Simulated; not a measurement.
Program: an electronic-structure code. Geometries: PBE0-D4/def2-TZVP. ΔE: electronic, gas phase. CCSD(T)/CBS is the MP2 limit (def2-TZVPP, def2-QZVPP) plus CCSD(T) − MP2 in def2-TZVPP, frozen cores. This one scheme is used for every species. DFT in def2-TZVPP. B3LYP here is the variant with VWN-RPA as its local correlation; programs differ in this. Each species was taken in one conformer, which may not be the lowest.

Consider the cleavage of the Si–Al bond: `C=N[SiH2][AlH][SiH3]` + HCl → `C=N[SiH2]Cl` + `[AlH2][SiH3]`.

```json
{"level": "PBE-D4", "ΔE (kJ/mol)": "-89.1", "difference from CCSD(T)/CBS": "16.8"}
{"level": "r2SCAN-D4", "ΔE (kJ/mol)": "-104.5", "difference from CCSD(T)/CBS": "1.4"}
{"level": "B3LYP-D4", "ΔE (kJ/mol)": "-104.8", "difference from CCSD(T)/CBS": "1.1"}
{"level": "ωB97M-V", "ΔE (kJ/mol)": "-113.7", "difference from CCSD(T)/CBS": "-7.8"}
{"level": "B2PLYP", "ΔE (kJ/mol)": "-110.5", "difference from CCSD(T)/CBS": "-4.6"}
{"level": "PBE", "ΔE (kJ/mol)": "-91.4", "difference from CCSD(T)/CBS": "14.5"}
{"level": "r2SCAN", "ΔE (kJ/mol)": "-105.8", "difference from CCSD(T)/CBS": "0.1"}
{"level": "B3LYP", "ΔE (kJ/mol)": "-108.0", "difference from CCSD(T)/CBS": "-2.1"}
{"level": "HF/def2-TZVPP", "ΔE (kJ/mol)": "-126.9", "difference from CCSD(T)/CBS": "-21.0"}
{"level": "MP2/def2-TZVPP", "ΔE (kJ/mol)": "-112.2", "difference from CCSD(T)/CBS": "-6.3"}
{"level": "SCS-MP2/def2-TZVPP", "ΔE (kJ/mol)": "-113.0", "difference from CCSD(T)/CBS": "-7.1"}
{"level": "MP2/def2-QZVPP", "ΔE (kJ/mol)": "-115.1", "difference from CCSD(T)/CBS": "-9.2"}
{"level": "SCS-MP2/def2-QZVPP", "ΔE (kJ/mol)": "-116.0", "difference from CCSD(T)/CBS": "-10.1"}
{"level": "HF/CBS(def2)", "ΔE (kJ/mol)": "-128.1", "difference from CCSD(T)/CBS": "-22.2"}
{"level": "MP2/CBS(def2)", "ΔE (kJ/mol)": "-116.7", "difference from CCSD(T)/CBS": "-10.8"}
{"level": "CCSD/CBS(def2)", "ΔE (kJ/mol)": "-108.5", "difference from CCSD(T)/CBS": "-2.6"}
{"level": "CCSD(T)/CBS", "ΔE (kJ/mol)": "-105.9", "difference from CCSD(T)/CBS": "0"}
```

Largest T1 diagnostic among the species: 0.014.

In def2-TZVPP, CCSD(T) changes the Hartree–Fock value by +25.4 kJ/mol (the triples alone add +2.6 kJ/mol) and MP2 changes it by +14.7 kJ/mol. The D4 term adds +3.2 kJ/mol with B3LYP and +2.5 kJ/mol with PBE0; it sums over pairs of atoms, weighted by their polarisabilities, and B3LYP, whose exchange is more repulsive, gets the larger term.

CCSD(T)/CBS has its own doubt, a few kJ/mol and more with outer-core shells, so smaller differences from it don't rank the levels.

Wall-clock times of runs on species here (2 to 13 atoms): PBE-D4/def2-TZVPP single point (4 runs), 0.25 to 3.8 s each on 2 to 4 threads; PBE0-D4/def2-TZVPP single point (4 runs), 0.2 to 5 s each on 2 to 4 threads; r2SCAN-D4/def2-TZVPP single point (4 runs), 0.6 to 7.5 s each on 2 to 4 threads; wB97M-V/def2-TZVPP single point (4 runs), 0.8 to 18 s each on 2 to 4 threads; MP2/def2-QZVPP single point (2 runs), 20 to 37 s each on 2 to 4 threads; PBE0-D4/def2-TZVP vibrational analysis (3 runs), 1.5 s to 2 min each on 2 threads. The processor was Arm Neoverse V1 (where recorded). Some hosts were shared, so the times are rough. The program was a development build.
